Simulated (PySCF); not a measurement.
Someone meant to run PySCF with PBE/6-31G on C$_{2}$H$_{6}$Zn (SMILES [CH3][Zn][CH3]), singlet, at a GFN2-xTB geometry (such geometries of metal compounds can be far from the true shape).

The PySCF input:
```python
from pyscf import gto, scf, dft

mol = gto.Mole()
mol.atom = '''
    Zn   -0.000000    0.000000   -0.000000
    C     1.581688    0.227143   -1.271717
    H     2.290515   -0.591644   -1.183046
    H     2.128134    1.145460   -1.074739
    H     1.262090    0.261983   -2.309674
    C    -1.581688   -0.227143    1.271717
    H    -2.128134   -1.145460    1.074739
    H    -2.290515    0.591644    1.183046
    H    -1.262090   -0.261983    2.309674
'''
mol.basis = '6-31g'
mol.charge = 0
mol.spin = 0
mol.verbose = 4
mol.build()

mf = dft.RKS(mol)
mf0 = mf
mf = mf0.density_fit(auxbasis='def2-universal-jkfit')
mf0.xc = 'pbe'
mf.kernel()
```

It wrote (shortened):

```
PySCF version 2.14.0

[INPUT] verbose = 4
[INPUT] num. atoms = 9
[INPUT] num. electrons = 48
[INPUT] charge = 0
[INPUT] spin (= nelec alpha-beta = 2S) = 0
[INPUT] symmetry False subgroup None
[INPUT] Mole.unit = angstrom
[INPUT] Symbol           X                Y                Z      unit          X                Y                Z       unit  Magmom
[INPUT]  1 Zn     0.000000000000   0.000000000000   0.000000000000 AA    0.000000000000   0.000000000000   0.000000000000 Bohr   0.0
[INPUT]  2 C      1.581688000000   0.227143000000  -1.271717000000 AA    2.988957134511   0.429238061112  -2.403196837954 Bohr   0.0
[INPUT]  3 H      2.290515000000  -0.591644000000  -1.183046000000 AA    4.328446034208  -1.118045123242  -2.235632932762 Bohr   0.0
[INPUT]  4 H      2.128134000000   1.145460000000  -1.074739000000 AA    4.021590416375   2.164605686644  -2.030962365389 Bohr   0.0
[INPUT]  5 H      1.262090000000   0.261983000000  -2.309674000000 AA    2.385004444552   0.495076119292  -4.364651297029 Bohr   0.0
[INPUT]  6 C     -1.581688000000  -0.227143000000   1.271717000000 AA   -2.988957134511  -0.429238061112   2.403196837954 Bohr   0.0
[INPUT]  7 H     -2.128134000000  -1.145460000000   1.074739000000 AA   -4.021590416375  -2.164605686644   2.030962365389 Bohr   0.0
[INPUT]  8 H     -2.290515000000   0.591644000000   1.183046000000 AA   -4.328446034208   1.118045123242   2.235632932762 Bohr   0.0
[INPUT]  9 H     -1.262090000000  -0.261983000000   2.309674000000 AA   -2.385004444552  -0.495076119292   4.364651297029 Bohr   0.0

nuclear repulsion = 158.385998960853
number of shells = 33
number of NR pGTOs = 158
number of NR cGTOs = 57
basis = 6-31g
ecp = {}

******** <class 'pyscf.df.df_jk.DFRKS'> ********
method = DFRKS
initial guess = minao
damping factor = 0
level_shift factor = 0
DIIS = <class 'pyscf.scf.diis.CDIIS'>
diis_start_cycle = 1
diis_space = 8
diis_damp = 0
SCF conv_tol = 1e-09
SCF conv_tol_grad = None
SCF max_cycles = 50
direct_scf = False
XC library pyscf.dft.libxc version 7.1.2
    S. Lehtola, C. Steigemann, M. J. T. Oliveira, and M. A. L. Marques,  SoftwareX 7, 1–5 (2018)
XC functionals = LDA,VWN
    P. A. M. Dirac,  Math. Proc. Cambridge Philos. Soc. 26, 376 (1930)
    F. Bloch,  Z. Phys. 57, 545 (1929)
    S. H. Vosko, L. Wilk, and M. Nusair,  Can. J. Phys. 58, 1200 (1980)
radial grids:
    Treutler-Ahlrichs [JCP 102, 346 (1995); DOI:10.1063/1.469408] (M4) radial grids

becke partition: Becke, JCP 88, 2547 (1988); DOI:10.1063/1.454033
pruning grids: <function nwchem_prune>
grids dens level: 3
symmetrized grids: False
atomic radii adjust function: <function treutler_atomic_radii_adjust>
small_rho_cutoff = 0
Set gradient conv threshold to 3.16228e-05
Initial guess from minao.
tot grids = 107728
init E= -1854.59349196474
  HOMO = -0.297993537412109  LUMO = -0.0615790797352425  gap/eV = 6.43317
cycle= 1 E= -1855.01819196162  delta_E= -0.425  |g|= 0.823  |ddm|= 2.42
  HOMO = -0.113304459655035  LUMO = -0.0178407650551386  gap/eV = 2.59770
cycle= 2 E= -1854.71789064991  delta_E=  0.3  |g|= 1.42  |ddm|= 1.75
  HOMO = -0.208267233264881  LUMO = -0.0189907184327625  gap/eV = 5.15048
cycle= 3 E= -1855.17293338555  delta_E= -0.455  |g|= 0.105  |ddm|= 1.12
  HOMO = -0.216682494072173  LUMO = -0.0210672918986472  gap/eV = 5.32296
cycle= 4 E= -1855.17386847603  delta_E= -0.000935  |g|= 0.0491  |ddm|= 0.0982
  HOMO = -0.211919156122541  LUMO = -0.0199056922511064  gap/eV = 5.22495
cycle= 5 E= -1855.17431180158  delta_E= -0.000443  |g|= 0.00313  |ddm|= 0.0458
  HOMO = -0.212262928385195  LUMO = -0.020187208994273  gap/eV = 5.22665
cycle= 6 E= -1855.17431313413  delta_E= -1.33e-06  |g|= 0.00011  |ddm|= 0.00311
  HOMO = -0.212280835095068  LUMO = -0.0201877824353535  gap/eV = 5.22712
cycle= 7 E= -1855.17431313852  delta_E= -4.39e-09  |g|= 1.15e-05  |ddm|= 0.000192
  HOMO = -0.212280808384226  LUMO = -0.0201897764423175  gap/eV = 5.22706
cycle= 8 E= -1855.17431313859  delta_E= -7.14e-11  |g|= 3.79e-06  |ddm|= 2.83e-05
  HOMO = -0.212280058118356  LUMO = -0.0201889067051992  gap/eV = 5.22707
Extra cycle  E= -1855.17431313858  delta_E= 1.14e-11  |g|= 7.54e-06  |ddm|= 1.42e-05
converged SCF energy = -1855.17431313858
```

Q: Find the mistake and give the fix.

A: xc was set on the first object after density_fit() had made a second one. The run ends without an error, but with the wrong result: -1855.17431 Eh against -1858.45918 Eh for the correct input (3.28 Eh). Signs: functional in use LDA,VWN in place of pbe. Mend: set xc ahead of density_fit(), or set it and leave density fitting out, as in the corrected input below, which gave the correct energy quoted.
```diff
 mf = dft.RKS(mol)
-mf0 = mf
-mf = mf0.density_fit(auxbasis='def2-universal-jkfit')
-mf0.xc = 'pbe'
+mf.xc = 'pbe'
 mf.kernel()
```
